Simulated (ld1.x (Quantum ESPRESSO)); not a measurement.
## Logarithmic derivatives: astatine (At), RRKJ

| Quantity | Value |
| --- | --- |
| Element | astatine |
| Generator | ld1.x (Quantum ESPRESSO) 7.5 |
| Type | norm-conserving RRKJ (Kleinman–Bylander form) |
| Functional | LDA (PZ) |
| Relativity | scalar-relativistic |
| Frozen core | [Kr] 4d10 4f14 |
| Valence charge | 25 |
| Reference configuration | 5s2 5p6 5d10 6s1 6p6 |
| Partial waves | 5s (bound): rc 1.05 bohr; 5p (bound): rc 1.20 bohr; 5d (bound): rc 1.80 bohr |
| Local potential | all-electron potential smoothed inside 1.15 bohr (lloc = -1) |
| Core correction | none |
| rho0 | 0.01 |

Occupied shells without a wave of their own: 6p, 6s. They enter only through the test configuration that unscreens the potential.

The phase is arctan(r·u′/u) with u = r·R(r), unwrapped; energies in Ry, scanned from -16 to 5 Ry. A pole is an energy at which the radial function vanishes at the test radius. The pseudo phase is shifted by a multiple of π to meet the all-electron one at the reference energy, and phase errors are pseudo minus all-electron; the curves can meet again beyond the range given. Levels narrower than the energy grid can be missing from the lists of poles.

Problem. For each channel, where are the poles, and over which energies does the pseudopotential scatter like the atom?

Solution.

| channel | radius (bohr) | reference energy (Ry) | poles, all-electron | poles, pseudo | unbroken range about the reference energy with phases within 0.05 rad | phase error 1 Ry above the reference energy (rad) |
| --- | --- | --- | --- | --- | --- | --- |
| s | 1.94 | -13.85 | -13.81, 2.41 | -13.81, 2.15 | below -2.1 | +0.000 |
| p | 1.94 | -8.71 | -8.61 | -8.61 | below -0.7 | -0.000 |
| d | 1.94 | -3.03 | -2.52 | -2.52 | below 2.6 | +0.001 |

The potential misses its own reference levels by up to 0.4 eV.

Phases in the d channel:

| E (Ry) | all-electron | pseudo |
| --- | --- | --- |
| -16.00 | 1.437 | 1.437 |
| -15.04 | 1.432 | 1.433 |
| -14.08 | 1.427 | 1.427 |
| -13.12 | 1.421 | 1.421 |
| -12.16 | 1.415 | 1.415 |
| -11.20 | 1.407 | 1.407 |
| -10.24 | 1.398 | 1.398 |
| -9.28 | 1.387 | 1.387 |
| -8.32 | 1.373 | 1.373 |
| -7.36 | 1.355 | 1.355 |
| -6.40 | 1.329 | 1.330 |
| -5.44 | 1.287 | 1.287 |
| -4.48 | 1.188 | 1.189 |
| -3.52 | 0.402 | 0.404 |
| -2.56 | -1.559 | -1.558 |
| -1.60 | -1.720 | -1.719 |
| -0.64 | -1.802 | -1.800 |
| 0.32 | -1.885 | -1.881 |
| 1.28 | -2.008 | -1.998 |
| 2.24 | -2.253 | -2.223 |
| 3.20 | -2.896 | -2.794 |
| 4.16 | -3.866 | -3.766 |

Timing: the run behind this took 3 s of wall time on one thread (processor not recorded).
